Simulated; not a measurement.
Rn XIV, configuration [Kr] 4d10 4f14 5s2 5p(1/2: 2, 3/2: 3) 5d(3/2: 4, 5/2: 2) (not the ground configuration). Calculated with a radial shooting solver on a logarithmic mesh with Libxc functionals: Dirac Kohn-Sham, PBE, spin-unpolarised, spherical densities, finite nucleus; Fermi nuclear charge, rms radius 5.6915 fm. Some entries of the table are withheld. Estimate them.

orbital,occ.,eigenvalue (eV),<r^2> (bohr^2)
1s1/2,2,-98596.95,0.0003154
2s1/2,2,-18134.04,0.004698
2p1/2,2,-17466.47,0.003277
2p3/2,4,-14715.68,0.004451
3s1/2,2,-4624.606,(1)
3p1/2,2,(2),0.02746
3p3/2,4,(3),0.03369
3d3/2,4,-3198.472,0.02551
3d5/2,6,-3068.089,0.02719
4s1/2,2,-1279.472,0.1433
4p1/2,2,-1144.485,(4)
4p3/2,4,-987.5663,(5)
4d3/2,4,-768.1871,0.1764
4d5/2,6,-738.8591,0.1861
4f5/2,6,-452.3192,0.1894
4f7/2,8,-445.1686,0.1945
5s1/2,2,-423.3100,0.6277
5p1/2,2,-372.6697,0.6856
5p3/2,3,-336.4431,0.8095
5d3/2,4,-259.7748,1.000
5d5/2,2,-253.9357,1.045

Answer. 
(1) 3s1/2 <r^2> (bohr^2): 0.03038
(2) 3p1/2 eigenvalue (eV): -4319.540
(3) 3p3/2 eigenvalue (eV): -3697.108
(4) 4p1/2 <r^2> (bohr^2): 0.1442
(5) 4p3/2 <r^2> (bohr^2): 0.1734

Cost: the calculation behind this took 0.12 s on one thread (processor not recorded).
